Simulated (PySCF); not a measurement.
Ground-state electric properties of a mixed set of molecules.

All values: CAM-B3LYP/def2-SVPD (PySCF) at PBE0-D3(BJ)/def2-SVP geometries, gas phase, one conformer each. Core orbitals are frozen in the response; Δα² is half the sum of the squared differences of the principal polarisabilities. Atoms past krypton carry effective core potentials. The calculation is non-relativistic apart from the core potentials, for arsenic too. Dipoles and anisotropies that the point group forbids are given as zero.

Question: Rank by mean static polarisability, lowest first.
A. `C=[N][AlH2-][AsH3+]`
B. `C[CH2][AlH2]`
C. `C[Si](C)(C)[Si](C)(C)Cl`
D. `C=CC[SiH2]P([SiH3])[SiH3]`

Answer: B (8.20 Å³), A (13.06 Å³), C (19.08 Å³), D (22.68 Å³).

Question: Rank by HOMO energy, lowest first.
A. `[N]([AlH2-][AsH3+])=C`
B. `N#[C][Hg][C]#N`
C. `C=CC[SiH2]P([SiH3])[SiH3]`
D. `C[CH2][AlH2]`

Answer: B (-11.54 eV), D (-8.93 eV), C (-8.42 eV), A (-7.40 eV).

Question: Rank by dipole moment, highest first.
A. `C=[N][AlH2-][AsH3+]`
B. `C[Si](C)(C)[Si](C)(C)Cl`
C. `[CH2:1]=[CH:2][CH2:3][SiH2:4][P:5]([SiH3:6])[SiH3:7]` with C1–C2–C3–Si4 -105°, C2–C3–Si4–P5 -174°, C3–Si4–P5–Si6 -74°
D. `[CH3:1][CH2:2][AlH2:3]` with C1–C2–Al3–H 2° and -179°
E. `N#[C][Hg][C]#N` (Hg(CN)2)

Answer: A (3.15 D), B (2.50 D), D (0.71 D), C (0.46 D), E (0.00 D).

All values together:

| SMILES | formula | μ (D) | HOMO (eV) | LUMO (eV) | α (Å³) | Δα (Å³) | electrons | α per electron (Å³) | ΔSCF removal energy (eV) |
| --- | --- | --- | --- | --- | --- | --- | --- | --- | --- |
| N#[C][Hg][C]#N | C2HgN2 | 0.00 | -11.54 | -1.38 | 8.26 | 7.95 | 106 | 0.078 | 12.62 |
| C=CC[SiH2]P([SiH3])[SiH3] | C3H13PSi3 | 0.46 | -8.42 | 0.76 | 22.68 | 7.95 | 88 | 0.258 | 8.94 |
| C=[N][AlH2-][AsH3+] | CH7AlAsN | 3.15 | -7.40 | 0.53 | 13.06 | 4.74 | 66 | 0.198 | 8.10 |
| C[CH2][AlH2] | C2H7Al | 0.71 | -8.93 | -0.38 | 8.20 | 2.26 | 32 | 0.256 | 9.84 |
| C[Si](C)(C)[Si](C)(C)Cl | C5H15ClSi2 | 2.50 | -8.45 | 0.92 | 19.08 | 1.50 | 90 | 0.212 | 9.00 |

Conformers: `[CH2:1]=[CH:2][CH2:3][SiH2:4][P:5]([SiH3:6])[SiH3:7]` with C1–C2–C3–Si4 -105°, C2–C3–Si4–P5 -174°, C3–Si4–P5–Si6 -74°; `[CH3:1][CH2:2][AlH2:3]` with C1–C2–Al3–H 2° and -179°.

Q: By how much does the ΔSCF value exceed −ε(HOMO) over the species that have both?

A: By 0.52 to 1.08 eV, 0.75 eV on average, over 5 species.

Timing: 5 timed runs behind this (TDDFT CAM-B3LYP/def2-SVPD; inputs of 5 to 23 atoms) needed 40 s to 4.5 min of wall time each (median 56 s), on one thread of Arm Neoverse V2 or Intel Xeon 6975P-C (where recorded). Some hosts were shared with other jobs.
